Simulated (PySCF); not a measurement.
Compounds:
1. `InChI=1S/C3H10OSi4/c1-3-8(2)6-5-7(8)4/h1,4,7H,5-6H2,2H3/t7-,8-/m0/s1`
2. SMILES [SiH3][SiH2]Cc1ncco1, C4H9NOSi2
3. `FC(=C)[Si]1(O[SiH3])[SiH2]O[SiH2]1`, C2H9FO2Si4
4. `C=Cc1pcpc([SiH3])p1`, C5H7P3Si
5. SMILES F[C@@H]1[C@@H]2C[C@@H]2C[C@H]1F, C6H8F2
6. `[C@@H]1(C(F)F)/C(=C\C)CC1`, C7H10F2
7. SMILES C#CC1=C(CCl)C(=O)OC1=O, C7H3ClO3

One averaged value for each set of equivalent atoms, non-relativistic, gas phase, single conformer. Coordinates at the GFN2-xTB level; σ from GIAO-PBE0/pcSseg-1; PySCF.

Scale: 1H (31.72 ppm), 13C (186.93 ppm) vs TMS (reference shieldings calculated alike). Shifts are as computed. Against solution values, carbons near 30 ppm lie about +3 ppm off and those near 130 ppm about +5 ppm; carbons on Cl a further +6 ppm. Of 1211 compounds with measured shifts, 218 miss one by over three times the rms of a fit or turn the order of signals round; such compounds aren't used in these exercises. Carbons bonded to Cl come out too deshielded. OH and NH positions are gas-phase values without hydrogen bonding to other molecules.

Q: Which show a 1H signal above 9 ppm from a carbon-bound hydrogen?

A: 4 (11.01: hydrogen on an aromatic CH).

Q: Which show a 1H signal between 6.5 and 9 ppm from a carbon-bound hydrogen?

A: 2 (7.49, 7.27: hydrogen on an aromatic CH next to the ring oxygen, hydrogen on an aromatic CH next to a ring nitrogen); 4 (7.86, 7.74: hydrogen on a terminal =CH2 carbon, hydrogen on an alkene CH).

Q: Which give exactly 6 13C signals?

A: 5 (δ 106.4, 102.8, 38.3, 23.6, 20.1, 10.4).

Cost: 7 timed runs behind this (PBE0/pcSseg-1 NMR shielding; inputs of 14 to 19 atoms) needed 18 s to 1.9 min of wall time each (median 43 s), on one thread of various AMD EPYC, Arm Neoverse and Intel Xeon processors. The hosts were shared with other jobs, which can slow a run.
